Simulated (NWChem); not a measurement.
System meant: AlH5SO3; SMILES of its parts S.[Al]([OH])([OH])[OH]

The following NWChem deck was run.

```
start job
memory heap 200 mb stack 900 mb global 1100 mb
geometry units angstroms noautoz
  Al    -0.119599    -0.573642    -0.029087
  O      1.196509    -0.722401     1.089471
  H      1.021322    -1.104124     1.963965
  O     -1.641917    -1.231082     0.447728
  H     -2.373204    -1.291339    -0.185489
  O      0.357280    -0.426777    -1.716683
  H      0.954468    -1.084094    -2.109340
  S     -0.155851     1.999342    -0.107420
  H      0.993154     1.826862     0.610280
  H      0.419832     1.460312    -1.249742
end
basis spherical
  * library def2-svp
end
dft
  odft
  mult 2
  xc pbe0
  iterations 150
  mulliken
end
task dft energy
```

End of the output:

```
 Summary of "ao basis" -> "" (spherical)
 ------------------------------------------------------------------------------
       Tag                 Description            Shells   Functions and Types
 ---------------- ------------------------------  ------  ---------------------
 *                          def2-svp                  on all atoms

                                 NWChem DFT Module
                                 -----------------

 Summary of "ao basis" -> "ao basis" (spherical)
 ------------------------------------------------------------------------------
       Tag                 Description            Shells   Functions and Types
 ---------------- ------------------------------  ------  ---------------------
 Al                         def2-svp                 8       18   4s3p1d
 O                          def2-svp                 6       14   3s2p1d
 H                          def2-svp                 3        5   2s1p
 S                          def2-svp                 8       18   4s3p1d

 Summary of "ao basis" -> "ao basis" (spherical)
 ------------------------------------------------------------------------------
       Tag                 Description            Shells   Functions and Types
 ---------------- ------------------------------  ------  ---------------------
 Al                         def2-svp                 8       18   4s3p1d
 O                          def2-svp                 6       14   3s2p1d
 H                          def2-svp                 3        5   2s1p
 S                          def2-svp                 8       18   4s3p1d

  number of electrons :                   58
  multiplicity        :                    2
 ------------------------------------------------------------------------
  no. of electrons and multiplicity not compatible                  58
 ------------------------------------------------------------------------
 ------------------------------------------------------------------------
  current input line :
    25: task dft energy
 ------------------------------------------------------------------------
 ------------------------------------------------------------------------
 There is an error in the input file
 ------------------------------------------------------------------------
 For more information see the NWChem manual at https://nwchemgit.github.io

0: no. of electrons and multiplicity not compatible:Received an Error in Communication
```

Problem. Find the fault in this run and fix the input.

Solution. The program refused the input. Cause: the multiplicity doesn't fit the number of electrons (an even count wants an odd multiplicity, and the reverse). This input runs:
```
start job
memory heap 200 mb stack 900 mb global 1100 mb
geometry units angstroms noautoz
  Al    -0.119599    -0.573642    -0.029087
  O      1.196509    -0.722401     1.089471
  H      1.021322    -1.104124     1.963965
  O     -1.641917    -1.231082     0.447728
  H     -2.373204    -1.291339    -0.185489
  O      0.357280    -0.426777    -1.716683
  H      0.954468    -1.084094    -2.109340
  S     -0.155851     1.999342    -0.107420
  H      0.993154     1.826862     0.610280
  H      0.419832     1.460312    -1.249742
end
basis spherical
  Al library def2-svp
  O library def2-svp
  H library def2-svp
  S library def2-svp
end
dft
  xc pbe0
  iterations 150
  mulliken
end
task dft energy
```
It converges to -868.59877 Ha (PBE0/def2-SVP).
